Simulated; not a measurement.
Reactions of CH₈B₂OSi, SMILES `OBCB[SiH3]`.

Program: an electronic-structure code. Geometries: PBE0-D4/def2-TZVP. ΔE: electronic, gas phase. CCSD(T)/CBS is the MP2 limit (def2-TZVPP, def2-QZVPP) plus CCSD(T) − MP2 in def2-TZVPP, frozen cores. This one scheme is used for every species, atoms too. For atomizations the MP2-based limit and the directly extrapolated one differ by several kJ/mol either way, and by 10 to 25 for some Ge, Se and Sn compounds, so smaller differences from it don't rank the levels. Functionals use def2-TZVPP. Open shells (•) are unrestricted, without spin–orbit coupling. Spin–orbit coupling would lower the free atoms: a little for B, C, O, Si. Bonds to Ti are less sure, by a few kJ/mol each and by 10 to 20 or more in all where they break to atoms, as the def2 sets lack core-valence functions. Scalar relativity is left out up to krypton. One conformer a species, not always the lowest.

| reaction | CCSD(T)/CBS(def2) (eV) |
| --- | --- |
| `OBCB[SiH3]` + `[OH][Ti]([F])([F])[F]` → `[F][Ti]([F])([F])[O][SiH3]` + `BCBO` | -1.33 |
| `OBCB[SiH3]` + `[SiH3]S` → `[SiH3]BS[SiH3]` + `CBO` | ? |
| `OBCB[SiH3]` → `BC[SiH2]BO` | 0.14 |
| `OBCB[SiH3]` → 2 B• + C• + 8 H• + O• + Si• | ? |
| `OBCB[SiH3]` + `CCOC=O` → `CBCBO` + `O=COC[SiH3]` | -0.35 |
| `OBCB[SiH3]` → `BC(B)O[SiH3]` | 1.54 |
| `OBCB[SiH3]` + `CB(O)S` → `CB(S)O[SiH3]` + `BCBO` | -1.03 |
| `OBCB[SiH3]` + H₂O → `OBO` + `CB[SiH3]` | -1.17 |
| `OBCB[SiH3]` + CH₄ → `CBCBO` + SiH₄ | -0.19 |
| `OBCB[SiH3]` + H₂O → `OCB[SiH3]` + `BO` | ? |

Question: Fill in the missing values. (Best estimate.)

Answer: the program gave: `OBCB[SiH3]` + `[SiH3]S` → `[SiH3]BS[SiH3]` + `CBO`: -0.87 eV; `OBCB[SiH3]` → 2 B• + C• + 8 H• + O• + Si•: +48.57 eV; `OBCB[SiH3]` + H₂O → `OCB[SiH3]` + `BO`: +1.33 eV.

Largest T1 diagnostic: 0.023, for `[OH][Ti]([F])([F])[F]`.

Wall times of runs on species here (3 to 13 atoms): PBE0-D4/def2-TZVPP single point (21 runs), 0.2 to 5.5 s each; MP2/def2-QZVPP single point (16 runs), 5.5 to 30 s each; PBE0-D4/def2-TZVP relaxation (21 runs), 0.8 to 69 s each; PBE0-D4/def2-TZVP vibrational analysis (15 runs), 0.8 s to 3.3 min each. They ran on 2 to 4 threads of various AMD EPYC and Arm Neoverse processors (where recorded). Some hosts were shared with other jobs. The program was a development build.
